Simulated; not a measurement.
Reactions of C$_{2}$H$_{8}$B$_{2}$ (`BCBC`).

Program: an electronic-structure code. Geometries: PBE0-D4/def2-TZVP. ΔE: electronic, gas phase. CBS: MP2 limit from def2 TZ/QZ plus the TZ coupled-cluster correction, frozen cores. This one scheme is used for every species. No spin–orbit coupling; open shells (•) take unrestricted orbitals. Elements past krypton have def2 core potentials. For Mo, Sn outer-core shells are correlated without core-valence functions, which leaves a few kJ/mol of doubt a bond. Each species was taken in one conformer, which may not be the lowest.

(1) Order these by ΔE at CCSD(T)/CBS, lowest first. (An estimate is asked.)
A. `BCBC` + NH₃ → `BCBN` + CH₄
B. `BCBC` + `NC(F)(S)C=O` → `BCBS` + `CC(N)(F)C=O`
C. `BCBC` → `[BH2]`• + `[CH2]BC`•
D. `BCBC` + `C=CCN` → `BNCC=C` + `CBC`
E. `BCBC` + `[NH2][SnH2][OH]` → `C[NH][SnH2][OH]` + `BCB`
F. `BCBC` + `C#CCBCC` → `BCBCC#C` + `CBCC`
G. `BCBC` + H₂ → `BCB` + CH₄
H. `BCBC` + `[CH3][Mo]([NH2])(=[O])=[O]` → `BCBN` + `[CH3][Mo]([CH3])(=[O])=[O]`

Largest T1 diagnostic: 0.025, for `[CH3][Mo]([CH3])(=[O])=[O]`, so its coupled-cluster energy is less sure.

Answers

(1) D (-1.51 eV), A (-1.42 eV), B (-1.15 eV), H (-0.39 eV), G (-0.16 eV), F (+0.02 eV), E (+0.92 eV), C (+4.54 eV).

Wall times of runs on species here (2 to 15 atoms): PBE0-D4/def2-TZVP relaxation (21 runs), 0.15 s to 5.3 min each; PBE0-D4/def2-TZVP vibrational analysis (17 runs), 0.15 s to 5.5 min each. They ran on 2 to 4 threads of various AMD EPYC, Arm Neoverse and Intel Xeon processors (where recorded). Some hosts were shared with other jobs. The program was a development build.
